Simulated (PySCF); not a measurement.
One of the candidates below gave these computed data.

All candidates are C6H7F3Si.

| technique | computed result |
| --- | --- |
| Rotational structure | rotational constants A, B, C: 1.203, 0.837, 0.574 GHz [GFN2-xTB] |
| 1H NMR | chemical shifts (computed TMS as zero) by class: 4.56 (2 H), 2.12 (3 H), 1.86 (2 H) ppm [GIAO PBE0/pcSseg-1] |
| Dipole | 2.10 D [PBE0/pcSseg-1] |
| NMR, other nuclei | isotropic shieldings of nuclei other than C and H, by class: 278 (1 F), 298 (1 F), 356 (1 F), 418 (1 Si) ppm [GIAO PBE0/pcSseg-1] |
| 13C NMR | chemical shifts (computed TMS as zero) by class: 167.7 (1 C), 137.0 (1 C), 116.7 (1 C), 79.5 (1 C), 16.2 (1 C), 6.0 (1 C) ppm [GIAO PBE0/pcSseg-1] |

The electronic properties come from PySCF, for the isolated species, density fitting. Levels stand in brackets. Isolated species at its GFN2-xTB geometry (one conformer only). NMR classes are plain means over equivalent atoms (diastereotopic ones count apart unless rotation or inversion swaps them), as if these changed places fast.

Question: Which candidate is it?
A. `C#C[C@@H]1C[SiH2][C@H](F)C1(F)F`
B. `CC#C[SiH2]CC(F)=C(F)F`
C. `C[Si@H]1C=CC(C(F)(F)F)=C1`

Answer: B. It is `CC#C[SiH2]CC(F)=C(F)F`. Numbering: `[CH3:1][C:2]#[C:3][SiH2:4][CH2:5][C:6]([F:7])=[C:8]([F:9])[F:10]`. Its formula, C6H7F3Si, gives 3 degrees of unsaturation: 0 rings and 3 π bonds in the structure found. 6 carbons fall into 6 classes; from least to most shielded: =CF2 carbon [C8] (167.7 ppm), vinylic C–F carbon [C6] (137.0 ppm), alkyne carbon [C2] (116.7 ppm), alkyne carbon [C3] (79.5 ppm), sp3 carbon bound to silicon [C5] (16.2 ppm), propargylic carbon [C1] (6.0 ppm). Hydrogen classes from least to most shielded: 2 H on an SiH2 silicon, Si4 (4.56 ppm), 3 H on a propargylic carbon, C1 (2.12 ppm), 2 H on an sp3 carbon bound to silicon, C5 (1.86 ppm). The other shieldings belong to: 278 ppm, vinyl fluorine [F10]; 298 ppm, vinyl fluorine [F9]; 356 ppm, vinyl fluorine [F7]; 418 ppm, SiH2 silicon [Si4]. The optimised geometry has point group C1 and is an asymmetric top.

The others, at the same levels:
- `C#C[C@@H]1C[SiH2][C@H](F)C1(F)F` fails: its computed 13C shifts are 133.2 (1 C), 89.3 (1 C), 84.9 (1 C), 82.7 (1 C), 39.0 (1 C), 12.4 (1 C) ppm, 1H shifts are 5.00 (1 H), 4.60 (1 H), 4.42 (1 H), 3.48 (1 H), 1.78 (1 H), 1.39 (1 H), 1.36 (1 H) ppm and rotational constant A is 1.285 GHz (against 1.203 GHz).
- `C[Si@H]1C=CC(C(F)(F)F)=C1` fails: its computed 13C shifts are 155.4 (1 C), 151.7 (1 C), 141.3 (1 C), 141.0 (1 C), 131.9 (1 C), -7.0 (1 C) ppm, 1H shifts are 7.34 (1 H), 6.84 (1 H), 6.47 (1 H), 4.91 (1 H), 0.41 (3 H) ppm and rotational constant A is 2.466 GHz (against 1.203 GHz).

Each candidate is one conformer, not necessarily the lowest. The conformers computed, where there is a choice (atom-mapped SMILES and torsion angles):
- `[CH3:1][C:2]#[C:3][SiH2:4][CH2:5][C:6]([F:7])=[C:8]([F:9])[F:10]`: C3–Si4–C5–C6 -61°, Si4–C5–C6–F7 -80°
- `[CH3:1][Si@H:2]1[CH:3]=[CH:4][C:5]([C:6]([F:7])([F:8])[F:9])=[CH:10]1`: C4–C5–C6–F7 178°

The conformers of `C#C[C@@H]1C[SiH2][C@H](F)C1(F)F` aren't listed.

Time and hardware: 3 timed runs behind this (PBE0/pcSseg-1 NMR shielding; inputs of 17 atoms) took 45 to 74 s of wall time each, on one thread of Arm Neoverse N1 or Arm Neoverse V1. The hosts were shared with other jobs.
